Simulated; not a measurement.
C₉H₁₂NO₂Re⁺, that is ReCp(CO)2(NHMe2) with one electron fewer. Total charge 1; doublet. Geometry PBE-D4/def2-SVP, that of the neutral singlet; atoms count from 1.

```xyz
25

Re    0.143    0.630    0.342
C    -1.964    0.849   -0.704
C    -1.008    1.615   -1.449
C    -0.461    2.608   -0.546
C    -1.113    2.462    0.728
C    -2.066    1.376    0.623
H    -2.552    0.009   -1.098
H    -0.755    1.490   -2.508
H     0.267    3.384   -0.810
H    -0.966    3.106    1.603
H    -2.749    1.033    1.408
C     0.697    0.499    2.154
O     0.981    0.513    3.300
C     1.955    0.794   -0.207
O     3.055    0.988   -0.590
N     0.216   -1.593    0.060
C     1.275   -2.299    0.816
C     0.257   -1.973   -1.370
H    -0.686   -1.910    0.441
H     1.163   -2.088    1.894
H     2.260   -1.916    0.491
H     1.232   -3.397    0.639
H     0.197   -3.078   -1.500
H    -0.580   -1.493   -1.908
H     1.203   -1.606   -1.808
```

In the def2 sets Re takes a core potential; there is no spin–orbit coupling.

Q: Estimate the Mulliken populations from the PBE0/def2-TZVP orbitals of the program.

A: 
| atom | charge (e) | spin (α − β) | d electrons |
| --- | --- | --- | --- |
| Re1 | 0.34 | 0.82 | 5.40 |
| C2 | -0.16 | -0.04 | – |
| C3 | -0.08 | 0.11 | – |
| C4 | -0.13 | -0.02 | – |
| C5 | -0.14 | -0.02 | – |
| C6 | -0.04 | 0.10 | – |
| H7 | 0.18 | 0.00 | – |
| H8 | 0.19 | 0.00 | – |
| H9 | 0.19 | 0.00 | – |
| H10 | 0.20 | 0.00 | – |
| H11 | 0.19 | 0.00 | – |
| C12 | 0.10 | 0.00 | – |
| O13 | -0.11 | 0.06 | – |
| C14 | 0.03 | -0.02 | – |
| O15 | -0.11 | 0.06 | – |
| N16 | -0.34 | -0.03 | – |
| C17 | -0.31 | 0.00 | – |
| C18 | -0.32 | 0.00 | – |
| H19 | 0.27 | 0.00 | – |
| H20 | 0.18 | 0.00 | – |
| H21 | 0.18 | 0.00 | – |
| H22 | 0.17 | 0.00 | – |
| H23 | 0.18 | 0.00 | – |
| H24 | 0.16 | 0.00 | – |
| H25 | 0.18 | 0.00 | – |
Mulliken values depend strongly on the basis.

Q: Where does the spin sit?

A: Summed by element: Re 0.82, C 0.09, H 0.00, O 0.12, N -0.03, of 1 unpaired in all. Largest on single atoms: Re1 0.82, C3 0.11, C6 0.10.

Q: And the Mayer bond orders between heavy atoms (over 0.3)?

A: Re1–C2 0.44 (2.36 Å); Re1–C3 0.43 (2.35 Å); Re1–C4 0.46 (2.25 Å); Re1–C5 0.51 (2.25 Å); Re1–C6 0.42 (2.35 Å); Re1–C12 1.36 (1.90 Å); Re1–C14 1.35 (1.90 Å); Re1–N16 0.52 (2.24 Å); C2–C3 1.20 (1.43 Å); C2–C6 1.22 (1.43 Å); C3–C4 1.17 (1.45 Å); C4–C5 1.23 (1.44 Å); C5–C6 1.15 (1.45 Å); C12–O13 2.25 (1.18 Å); C14–O15 2.24 (1.18 Å); N16–C17 0.94 (1.48 Å); N16–C18 0.94 (1.48 Å).
